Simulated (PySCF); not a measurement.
**A series of derivatives of C=C(C)O[SiH2-]**

Parent skeleton `[CH2:1]=[C:2]([CH3:3])[O:4][SiH2-:5]`; one hydrogen on atom 5 is replaced by X. Hydrogens on one atom are averaged.

Non-relativistic Hamiltonian, gas phase, averaged over atoms made equivalent by symmetry, fast rotation or ring inversion, one computed conformer. GIAO PBE0/pcSseg-1 shieldings; geometry from GFN2-xTB; PySCF 2.14.

Referencing at the same level of theory: ¹³C and ²⁹Si and ¹H vs TMS; ¹⁷O against H2O.

Parent (X = H): C1 76.7, C2 174.0, C3 22.6, O4 143.2, Si5 -12.9, H(C1) 3.23, H(C3) 2.01, H(Si5) 6.11 ppm. Effects are Δδ = δ(X) − δ(H), positive for deshielding.

**Question.** Order these by the shift of Si5, most shielded first.
A. X = PH2
B. X = CH2OCH3
C. X = N-pyrrolidinyl
D. X = F

**Answer.** A (+32.3 ppm), B (+54.3 ppm), C (+63.6 ppm), D (+91.0 ppm).

Experimental scales use liquid or dissolved standards, which lie at an offset from isolated H2O (liquid H2O: subtract about 36 ppm).

Run times: 5 timed runs behind this (PBE0/pcSseg-1 NMR shielding; inputs of 12 to 24 atoms) took 13 to 59 s of wall time each (median 36 s), on one thread of various AMD EPYC and Arm Neoverse processors. The hosts were shared, so the times are rough.
